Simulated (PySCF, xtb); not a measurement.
C2H10FNSi2, SMILES FC[SiH2]NC[SiH3]. Other conformers were not sampled.

Harmonic wavenumbers (cm⁻¹) from GFN2-xTB in xtb 6.7.1 at its own minimum, in rising order: 29, 38, 66, 116, 144, 195, 250, 295, 434, 500, 506, 537, 622, 652, 695, 739, 742, 757, 764, 787, 789, 795, 878, 1020, 1142, 1146, 1207, 1264, 1279, 1369, 1452, 1479, 2237, 2244, 2263, 2285, 2303, 2860, 2941, 2958, 2974, 3444.

**Question.** What does PySCF with PBE-D3(BJ)/def2-SVP give at its own minimum? (An estimate is asked for; the answer gives what the named calculation found.)

**Answer.** 29, 43, 89, 130, 160, 209, 239, 312, 386, 489, 524, 553, 620, 696, 721, 782, 793, 848, 871, 880, 902, 908, 915, 1032, 1118, 1149, 1193, 1216, 1251, 1351, 1398, 1401, 2134, 2149, 2158, 2177, 2184, 2898, 2929, 2984, 2991, 3517. Paired by order, the mean absolute difference is 45 cm⁻¹ and the zero-point energies are 70.3 and 70.5 kcal/mol.
